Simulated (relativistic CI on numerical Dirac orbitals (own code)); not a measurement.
Sensitivity of the levels of Am71+ to α

Calculated at this level of theory: Dirac-Coulomb-Breit CI, separate exchange-only KLI orbitals for each configuration, derivatives by finite differences, unscaled Slater integrals, QED left out (own radial code, finite nucleus).

CI space (outside the closed core [Ne]): 3s²3p⁶3d⁶, 3s²3p⁵3d⁷, 3s²3p⁴3d⁸, 3s3p⁶3d⁷, 3p⁶3d⁸, 3s3p⁵3d⁸, 3s²3p⁶3d⁵4s, 3s²3p⁶3d⁵4p. Levels of other configurations are missing.

With x = (α/α₀)² − 1 an excitation energy changes as ω = ω₀ + qx; K = 2q/ω₀ is the relative enhancement. Terms are leading LS components, so labels can repeat.

Lowest level 3s²3p⁶3d⁶ ³F4.

```tsv
Level	ω₀ (cm⁻¹)	q (cm⁻¹)
3s²3p⁶3d⁶ ³P2	97357	19920
3s²3p⁶3d⁶ ³P0	329134	59320
3s²3p⁶3d⁶ ⁵D4	1770296	1.9e+06
3s²3p⁶3d⁶ ⁵D3	1771623	1.92e+06
3s²3p⁶3d⁶ ⁵D1	1830993	1.932e+06
3s²3p⁶3d⁶ ³H6	1845407	1.862e+06
3s²3p⁶3d⁶ ³G5	1852126	1.879e+06
3s²3p⁶3d⁶ ³F2	1943503	1.91e+06
3s²3p⁶3d⁶ ³D3	1959800	1.904e+06
3s²3p⁶3d⁶ ³P0	2054856	1.905e+06
3s²3p⁶3d⁶ ¹G4	2121395	1.91e+06
3s²3p⁶3d⁶ ³P1	2143079	1.942e+06
3s²3p⁶3d⁶ ³F3	2145092	1.916e+06
3s²3p⁶3d⁶ ¹D2	2148175	1.937e+06
3s²3p⁶3d⁶ ⁵D2	3594935	3.835e+06
3s²3p⁶3d⁶ ⁵D0	3623261	3.835e+06
3s²3p⁶3d⁶ ³H4	3646206	3.804e+06
3s²3p⁶3d⁶ ⁵D3	3683559	3.813e+06
3s²3p⁶3d⁶ ³H5	3690736	3.79e+06
3s²3p⁶3d⁶ ¹I6	3716632	3.766e+06
3s²3p⁶3d⁶ ³F3	3780591	3.816e+06
3s²3p⁶3d⁶ ³D1	3796140	3.817e+06
3s²3p⁶3d⁶ ¹G4	3808612	3.788e+06
```

At this charge energies of transitions that change n are usually good to better than 1 %, and those within a shell (Δn = 0) to a few per cent.

**Question.** Which transition from the lowest level has the largest |K|?

**Answer.** 3s²3p⁶3d⁶ ⁵D3 at 1771623 cm⁻¹, K = 2.17.
